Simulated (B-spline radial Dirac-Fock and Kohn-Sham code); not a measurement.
Model: multi-electron Dirac-Fock with separately optimised hole states, Breit and Lamb-shift corrections added in first order. Program: a B-spline atomic structure program. The model has no electron correlation.

**Question.** Identify the element and charge state from the binding energies below (tabulated ground configuration; the least bound level is included).

```csv
level,binding energy (eV)
1s,99995.0
2s,21639.4
2p1/2,20959.5
3s,8074.7
3p1/2,7785.4
3p3/2,7140.1
3d,6659.1
```

**Answer.** At⁶¹⁺: Z = 85 with 24 electrons, [Ar] 3d6. The hydrogen-like estimate √(E/Ry) = 85.7 for the K level lies 0.7 above Z (screening lowers it, relativity raises it); the outermost level, at 6659.1 eV, fixes the charge.

**Question.** An atom or ion in its tabulated ground configuration has these computed binding energies (the last is its least bound level). Which is it?

```
level  binding energy (eV)
    K              20401.5
   L2               3020.4
   L3               2915.1
   M1                870.6
   M2                776.8
   M3                758.0
 M4,5                595.9
```

**Answer.** Mo¹⁵⁺: Z = 42 with 27 electrons, [Ar] 3d9. The hydrogen-like estimate √(E/Ry) = 38.7 for the K level lies 3.3 below Z (screening lowers it, relativity raises it); the outermost level, at 595.9 eV, fixes the charge.
